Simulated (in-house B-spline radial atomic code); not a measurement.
Ionisation energies along the 59-electron series, configuration [Kr] 4d10 4f13, as differences of self-consistent energies. Dirac energy differences include first-order Breit, QED and recoil terms. NIST's values go from ground level to ground level; the uncertainty of those that are theory runs from under 0.1 % in few-electron ions to several per cent in heavy many-electron ones. Computed with a radial B-spline atomic code at the basis-set limit: Dirac-Hartree-Fock, average of the configuration, finite nuclei.

```json
{"ion": "Hg21+", "configuration after": "[Kr] 4d10 4f12", "ionisation energy (eV)": "618.5", "IE/(q+1)² (eV)": "1.2779", "Breit and QED recoil part (eV)": "0.016352", "tabulated value (eV)": "590", "tabulated kind": "tabulated theory", "computed minus tabulated (eV)": "28.5"}
{"ion": "Tl22+", "configuration after": "[Kr] 4d10 4f12", "ionisation energy (eV)": "670.5", "IE/(q+1)² (eV)": "1.2674", "Breit and QED recoil part (eV)": "0.0039922", "tabulated value (eV)": "640", "tabulated kind": "tabulated theory", "computed minus tabulated (eV)": "30.5"}
{"ion": "Pb23+", "configuration after": "[Kr] 4d10 4f12", "ionisation energy (eV)": "724.2", "IE/(q+1)² (eV)": "1.2573", "Breit and QED recoil part (eV)": "-0.010127", "tabulated value (eV)": "690", "tabulated kind": "tabulated theory", "computed minus tabulated (eV)": "34.2"}
{"ion": "Bi24+", "configuration after": "[Kr] 4d10 4f12", "ionisation energy (eV)": "779.8", "IE/(q+1)² (eV)": "1.2476", "Breit and QED recoil part (eV)": "-0.026046", "tabulated value (eV)": "750", "tabulated kind": "tabulated theory", "computed minus tabulated (eV)": "29.8"}
{"ion": "Po25+", "configuration after": "[Kr] 4d10 4f12", "ionisation energy (eV)": "837.1", "IE/(q+1)² (eV)": "1.2383", "Breit and QED recoil part (eV)": "-0.043816", "tabulated value (eV)": "800", "tabulated kind": "tabulated theory", "computed minus tabulated (eV)": "37.1"}
{"ion": "At26+", "configuration after": "[Kr] 4d10 4f12", "ionisation energy (eV)": "896.2", "IE/(q+1)² (eV)": "1.2294", "Breit and QED recoil part (eV)": "-0.063466", "tabulated value (eV)": "860", "tabulated kind": "tabulated theory", "computed minus tabulated (eV)": "36.2"}
{"ion": "Rn27+", "configuration after": "[Kr] 4d10 4f12", "ionisation energy (eV)": "957.1", "IE/(q+1)² (eV)": "1.2208", "Breit and QED recoil part (eV)": "-0.085065", "tabulated value (eV)": "920", "tabulated kind": "tabulated theory", "computed minus tabulated (eV)": "37.1"}
{"ion": "Fr28+", "configuration after": "[Kr] 4d10 4f12", "ionisation energy (eV)": "1019.7", "IE/(q+1)² (eV)": "1.2125", "Breit and QED recoil part (eV)": "-0.10862", "tabulated value (eV)": "980", "tabulated kind": "tabulated theory", "computed minus tabulated (eV)": "39.7"}
{"ion": "Ra29+", "configuration after": "[Kr] 4d10 4f12", "ionisation energy (eV)": "1084.1", "IE/(q+1)² (eV)": "1.2045", "Breit and QED recoil part (eV)": "-0.1342", "tabulated value (eV)": "1040", "tabulated kind": "tabulated theory", "computed minus tabulated (eV)": "44.1"}
{"ion": "Ac30+", "configuration after": "[Kr] 4d10 4f12", "ionisation energy (eV)": "1150.2", "IE/(q+1)² (eV)": "1.1969", "Breit and QED recoil part (eV)": "-0.16183", "tabulated value (eV)": "1100", "tabulated kind": "tabulated theory", "computed minus tabulated (eV)": "50.2"}
{"ion": "Th31+", "configuration after": "[Kr] 4d10 4f12", "ionisation energy (eV)": "1218.1", "IE/(q+1)² (eV)": "1.1895", "Breit and QED recoil part (eV)": "-0.19159", "tabulated value (eV)": "1160", "tabulated kind": "tabulated theory", "computed minus tabulated (eV)": "58.1"}
{"ion": "Pa32+", "configuration after": "[Kr] 4d10 4f12", "ionisation energy (eV)": "1287.7", "IE/(q+1)² (eV)": "1.1825", "Breit and QED recoil part (eV)": "-0.22348", "tabulated value (eV)": "1220", "tabulated kind": "tabulated theory", "computed minus tabulated (eV)": "67.7"}
{"ion": "U33+", "configuration after": "[Kr] 4d10 4f12", "ionisation energy (eV)": "1359.1", "IE/(q+1)² (eV)": "1.1757", "Breit and QED recoil part (eV)": "-0.25762", "tabulated value (eV)": "1290", "tabulated kind": "tabulated theory", "computed minus tabulated (eV)": "69.1"}
{"ion": "Np34+", "configuration after": "[Kr] 4d10 4f12", "ionisation energy (eV)": "1432.2", "IE/(q+1)² (eV)": "1.1691", "Breit and QED recoil part (eV)": "-0.29394", "tabulated value (eV)": "1360", "tabulated kind": "tabulated theory", "computed minus tabulated (eV)": "72.2"}
{"ion": "Pu35+", "configuration after": "[Kr] 4d10 4f12", "ionisation energy (eV)": "1507.0", "IE/(q+1)² (eV)": "1.1628", "Breit and QED recoil part (eV)": "-0.33263", "tabulated value (eV)": "1420", "tabulated kind": "tabulated theory", "computed minus tabulated (eV)": "87.0"}
{"ion": "Am36+", "configuration after": "[Kr] 4d10 4f12", "ionisation energy (eV)": "1583.5", "IE/(q+1)² (eV)": "1.1567", "Breit and QED recoil part (eV)": "-0.37364", "tabulated value (eV)": "1490", "tabulated kind": "tabulated theory", "computed minus tabulated (eV)": "93.5"}
{"ion": "Cm37+", "configuration after": "[Kr] 4d10 4f12", "ionisation energy (eV)": "1661.8", "IE/(q+1)² (eV)": "1.1508", "Breit and QED recoil part (eV)": "-0.41699", "tabulated value (eV)": "1560", "tabulated kind": "tabulated theory", "computed minus tabulated (eV)": "101.8"}
{"ion": "Bk38+", "configuration after": "[Kr] 4d10 4f12", "ionisation energy (eV)": "1741.8", "IE/(q+1)² (eV)": "1.1452", "Breit and QED recoil part (eV)": "-0.46282", "tabulated value (eV)": "1630", "tabulated kind": "tabulated theory", "computed minus tabulated (eV)": "111.8"}
{"ion": "Cf39+", "configuration after": "[Kr] 4d10 4f12", "ionisation energy (eV)": "1823.5", "IE/(q+1)² (eV)": "1.1397", "Breit and QED recoil part (eV)": "-0.51115", "tabulated value (eV)": "1700", "tabulated kind": "tabulated theory", "computed minus tabulated (eV)": "123.5"}
{"ion": "Es40+", "configuration after": "[Kr] 4d10 4f12", "ionisation energy (eV)": "1907.0", "IE/(q+1)² (eV)": "1.1344", "Breit and QED recoil part (eV)": "-0.56202", "tabulated value (eV)": "1780", "tabulated kind": "tabulated theory", "computed minus tabulated (eV)": "127.0"}
{"ion": "Fm41+", "configuration after": "[Kr] 4d10 4f12", "ionisation energy (eV)": "1992.2", "IE/(q+1)² (eV)": "1.1293", "Breit and QED recoil part (eV)": "-0.61549", "tabulated value (eV)": "1850", "tabulated kind": "tabulated theory", "computed minus tabulated (eV)": "142.2"}
{"ion": "Md42+", "configuration after": "[Kr] 4d10 4f12", "ionisation energy (eV)": "2079.0", "IE/(q+1)² (eV)": "1.1244", "Breit and QED recoil part (eV)": "-0.67159", "tabulated value (eV)": "1930", "tabulated kind": "tabulated theory", "computed minus tabulated (eV)": "149.0"}
```

Where a p, d or f electron is removed, the computed value is a mean over both j, so part of the spin-orbit splitting enters the gap to the tabulated one, beside averaging over terms, missing correlation and the tabulated value's own uncertainty.

Cost: 44 timed runs behind this took 0.59 to 1.6 s of wall time each (median 0.94 s), on one thread (processor not recorded).
